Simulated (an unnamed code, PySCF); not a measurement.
Stretching the O6–H7 bond in CH4OSn (SMILES [CH3][Sn][OH]) (multiplicity 1 held, fragments rigid). Energies count from the point at 0.963 Å.
Geometry at that point (charge 0, multiplicity 1):
```xyz
7

Sn     0.0224    -0.0636     0.3886
C      0.4195     1.6072    -0.9817
H     -0.2020     2.4693    -0.7259
H      0.2008     1.2878    -2.0005
H      1.4642     1.9210    -0.9117
O     -0.5375    -1.2505    -1.1305
H     -0.7986    -2.1366    -0.8572
```

R- and RO- levels are restricted; in cc, def2 and unpolarised 6-31G sets they are followed outwards from rest. Unrestricted levels (U-) break spin symmetry where that is lower. Active spaces are followed from a long bond inwards. Levels need not reach the same state.

Correlated levels freeze the cores. Filled d and f shells under p-block atoms count as core. Rows in LANL2DZ carry no dispersion term and start afresh at each structure. LANL2DZ brings its own core potentials from Na on.

Codes used: unnamed code (Gaussian basis) for Hartree–Fock, density functionals and correlated methods; PySCF for LANL2DZ rows. Values without a source in brackets are computed. In def2 rows elements past Kr take small-core potentials, without spin–orbit coupling.

| level | energy at R = 3.083 Å (kcal/mol) |
|---|---|
| U-HF/LANL2DZ | 76.61 |
| R-HF/def2-TZVPP | 211.78 |
| R-r2SCAN/def2-TZVPP | 146.88 |
| U-r2SCAN/def2-TZVPP | 110.14 |
| R-wB97X-V/def2-TZVPP | 181.18 |
| U-MP2/def2-TZVPP | 123.60 |
| R-CCSD(T)/def2-TZVPP | 104.95 |
| SC-NEVPT2 on CASSCF(4,3)/def2-TZVPP | 122.57 |
| FIC-MRCISD on CASSCF(4,3)/def2-TZVPP | [?] |

With the bond this far stretched, coupled cluster on a closed-shell reference breaks down (its curve ends too high or turns over), so the R-CCSD(T) value of 104.95 kcal/mol reflects a failure of the method and is not the bond's true energy.

**Question.** Some entries are withheld; supply them.

**Answer.** 
- FIC-MRCISD on CASSCF(4,3)/def2-TZVPP, energy at R = 3.083 Å (kcal/mol): 114.45

Doubts at one or more of the structures used: a spin-contaminated determinant (U-HF/LANL2DZ, U-r2SCAN/def2-TZVPP, U-MP2/def2-TZVPP); a restricted determinant that unrestricted orbitals would lower (R-HF/def2-TZVPP, R-r2SCAN/def2-TZVPP, R-wB97X-V/def2-TZVPP, R-CCSD(T)/def2-TZVPP); other coupled-cluster roots lie near (R-CCSD(T)/def2-TZVPP); T1 above 0.05 (R-CCSD(T)/def2-TZVPP); active orbitals that take no part (SC-NEVPT2 on CASSCF(4,3)/def2-TZVPP, FIC-MRCISD on CASSCF(4,3)/def2-TZVPP).

The unnamed code is an electronic-structure program.
